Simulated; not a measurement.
Reactions of C$_{2}$HAlF$_{2}$ (`C#[C][Al]([F])[F]`).

Computed with an electronic-structure code on PBE0-D4/def2-TZVP structures; ΔE is electronic, products minus reactants. CBS: MP2 limit from def2 TZ/QZ plus the TZ coupled-cluster correction, frozen cores. This one scheme is used for every species. Double bonds are as drawn, so ΔE can hold a change between cis and trans. Functionals use def2-TZVPP. Elements past krypton have def2 core potentials. For In, Sn outer-core shells are correlated without core-valence functions, which leaves a few kJ/mol of doubt a bond. Scalar relativity is left out up to krypton. Each species was taken in one conformer, which may not be the lowest. Close contacts that the SMILES don't draw, and that count in the energies: F···In 2.52 Å in `[F][In]([F])[O]CC(F)(F)F`; F···Al 2.03 Å in `[F][Al]([F])[O]CC(F)(F)F`.

```
                                                                                           reaction  CCSD/CBS(def2) (kJ/mol)  PBE0-D4 (kJ/mol)
                    `C#[C][Al]([F])[F]` + `[CH3][SnH2][F]` → `[F][Al]([F])[F]` + `C#[C][SnH2][CH3]`                      -73               -64
                    `C#[C][Al]([F])[F]` + `[F][Zn][O][SiH3]` → `[F][Al]([F])[Zn][O][SiH3]` + `C#CF`                      213               172
                `C#[C][Al]([F])[F]` + `C/C(O)=N\[SiH3]` → `C#[C][Al]([CH3])[F]` + `O/C(F)=N/[SiH3]`                      204               182
                                         `C#[C][Al]([F])[F]` + `CC=N` → `C#C/N=C\C` + `[F][AlH][F]`                      105                78
`C#[C][Al]([F])[F]` + `[F][In]([F])[O]CC(F)(F)F` → `[F][Al]([F])[O]CC(F)(F)F` + `C#[C][In]([F])[F]`                      -81               -84
                                   `C#[C][Al]([F])[F]` + `CCCCNC` → `C[NH][Al]([F])[F]` + `C#CCCCC`                      -75               -76
                            `C#[C][Al]([F])[F]` + `[Cl][InH2]` → `[F][Al]([F])[Cl]` + `C#[C][InH2]`                        9                11
                          `C#[C][Al]([F])[F]` + `Cl[CH2][ZnH]` → `C#[C][AlH][F]` + `[F][Zn][CH2]Cl`                       99               100
                                          `C#[C][Al]([F])[F]` + `CC` → `[CH3][Al]([F])[F]` + `C#CC`                       27                15
                                             `C#[C][Al]([F])[F]` + `NCS` → `C#CSCN` + `[F][AlH][F]`                       74                52
```

**Question.** Give the CCSD(T)/CBS values in the same order. (Best estimate.)

**Answer.** The calculation gave: -73, 211, 203, 102, -79, -73, 8, 99, 27, 69 kJ/mol.

Largest T1 diagnostic: 0.017, for `C#[C][In]([F])[F]`.

Wall-clock times of runs on species here (4 to 19 atoms): PBE0-D4/def2-TZVPP single point (30 runs), 0.35 to 13 s each on 2 to 4 threads, plus one NVIDIA H100 GPU for 5 of the runs; PBE0-D4/def2-TZVP relaxation (30 runs), 1.9 s to 2.5 min each on 2 to 4 threads, plus one NVIDIA H100 GPU for 5 of the runs; CCSD(T)/def2-TZVPP single point (26 runs), 2 s to 3.3 min each on 2 to 4 threads, plus one NVIDIA H100 GPU for 5 of the runs; PBE0-D4/def2-TZVP vibrational analysis (26 runs), 5.5 s to 3.8 min each on 2 to 4 threads, plus one NVIDIA H100 GPU for 3 of the runs. They ran on various AMD EPYC and Arm Neoverse processors (where recorded). Some hosts and some GPUs were shared, and the program was a development build.
